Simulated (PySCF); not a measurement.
Compound: C7H9N.
Numbering: `[CH2:1]=[CH:2][C:3]([CH:4]=[CH2:5])=[CH:6][N:7]=[CH2:8]` (hydrogens: H9, H10 on C1; H11 on C2; H12 on C4; H13, H14 on C5; H15 on C6; H16, H17 on C8)

Computed geometry: GFN2-xTB, gas phase.

Task: Give the optimised bond lengths and angles.

Result: 
```json
{"bond": "C1=C2", "length (Å)": "1.328", "order": "double"}
{"bond": "C2–C3", "length (Å)": "1.456", "order": "single"}
{"bond": "C3–C4", "length (Å)": "1.456", "order": "single"}
{"bond": "C4=C5", "length (Å)": "1.328", "order": "double"}
{"bond": "C3=C6", "length (Å)": "1.357", "order": "double"}
{"bond": "C6–N7", "length (Å)": "1.367", "order": "single"}
{"bond": "N7=C8", "length (Å)": "1.264", "order": "double"}
{"bond": "C1–H9", "length (Å)": "1.077", "order": "single"}
{"bond": "C1–H10", "length (Å)": "1.078", "order": "single"}
{"bond": "C2–H11", "length (Å)": "1.081", "order": "single"}
{"bond": "C4–H12", "length (Å)": "1.084", "order": "single"}
{"bond": "C5–H13", "length (Å)": "1.077", "order": "single"}
{"bond": "C5–H14", "length (Å)": "1.077", "order": "single"}
{"bond": "C6–H15", "length (Å)": "1.094", "order": "single"}
{"bond": "C8–H16", "length (Å)": "1.096", "order": "single"}
{"bond": "C8–H17", "length (Å)": "1.079", "order": "single"}
```

Orders are formal, as drawn. A selection of angles:
```json
{"angle": "C1–C2–C3", "degrees": "125.3"}
{"angle": "C2–C3–C4", "degrees": "121.8"}
{"angle": "C2–C3–C6", "degrees": "119.3"}
{"angle": "C4–C3–C6", "degrees": "118.9"}
{"angle": "C3–C4–C5", "degrees": "125.4"}
{"angle": "C3–C6–N7", "degrees": "121.4"}
{"angle": "C6–N7–C8", "degrees": "120.5"}
```

Dihedral angles: C1–C2–C3–C4 -28° (synperiplanar); C2–C3–C4–C5 -28° (synperiplanar); C2–C3–C6–N7 2° (synperiplanar); C3–C6–N7–C8 -176° (antiperiplanar). The mirror-image conformer, all signs reversed, is as good.

Of the pairs four or more bonds apart, N7···H11 is among the closest relative to their van der Waals radii: 2.43 Å, 88 % of the sum of Bondi's values. The 5 C–C bonds span 1.328 Å (C1=C2, drawn double) to 1.456 Å (C2–C3, drawn single), a spread of 0.128 Å. The 2 C–N bonds span 1.264 Å (N7=C8, drawn double) to 1.367 Å (C6–N7, drawn single), a spread of 0.103 Å.

Point group: C1 (no symmetry element, even within 0.4 Å). GFN2-xTB frequencies: not computed here. The numbers are those of one conformer.

The PBE0/pcSseg-1 NMR shielding run behind this (17 atoms in its input) took 14 s of wall time on one thread of AMD EPYC 9R45, with a peak memory of 0.82 GiB. The host was shared with other jobs.
